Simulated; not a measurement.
# Worked example: the step energy

An elementary step of CH4OSSi, closed shell (CH₄OSSi ([O][C]([SiH3])[SH]) → CH₄OSSi ([OH][C]([SiH2])[SH]); H–Si broken or loosened, H–O formed or tightened). “Start” and “end” are the PBE0-D4/def2-TZVP structures reached by relaxing down either side of its saddle point, with the molecules still in contact.

Computed with an electronic-structure code (basis: def2-TZVPP and def2-QZVPP); correlated methods freeze the cores.

Energies in eV:

| quantity | end | start |
| --- | --- | --- |
| Hartree–Fock, triple zeta (X = 3) | -21810.00151 | -21811.98002 |
| Hartree–Fock, quadruple zeta (X = 4) | -21810.69330 | -21812.68055 |
| MP2 correlation, X = 3 | -19.12954 | -18.75491 |
| MP2 correlation, X = 4 | -20.60173 | -20.21603 |
| CCSD(T) correlation, X = 3 | -21.18763 | -20.72959 |

Task: Work out the step energy at the basis limit: extrapolate Hartree–Fock as E(X) = E∞ + A exp(−7.88 √X) and the MP2 correlation as E(X) = E∞ + B X^−2.97 (the exponents that Neese and Valeev fitted for def2-TZVPP and QZVPP), then add CCSD(T) − MP2 in triple zeta.

Result: Each step is linear, so take the differences first (end − start): Hartree–Fock 1.97851 (X = 3) and 1.98725 (X = 4); MP2 correlation -0.37463 and -0.38570; CCSD(T) correlation -0.45804.
Two points give E∞ = E(4) + w [E(4) − E(3)], with w = 1/(exp(7.88 (2 − √3)) − 1) = 0.1377 for Hartree–Fock and w = 1/((4/3)^2.97 − 1) = 0.7407 for the correlation.
Hartree–Fock: 1.98725 + 0.1377 × 0.00874 = 1.9885 eV.
MP2 correlation: -0.38570 + 0.7407 × (-0.01107) = -0.3939 eV.
CCSD(T) − MP2: -0.45804 − (-0.37463) = -0.0834 eV.
Sum: 1.9885 + (-0.3939) + (-0.0834) = 1.5112 eV, or 34.85 kcal/mol. Plain CCSD(T) in triple zeta gives 1.5205 eV, so the larger basis shifts the result by -0.0093 eV.

The T1 diagnostic stays at or below 0.023. The restricted Hartree–Fock reference is unstable towards an unrestricted one at one or more of these structures.

Labels in which every atom is bracketed show which atoms are joined, not bond orders.

For scale, one of the runs: CCSD(T)/def2-TZVPP, 202 basis functions, launched by `dft run in.yaml --threads 4 --pin off --events-out ev --progress --plain --max-ram 9574MiB`. Time: 12 s of wall clock on 4 CPU threads of an Intel Xeon 6975P-C; the host was shared. Peak host memory: 2.6 GiB.
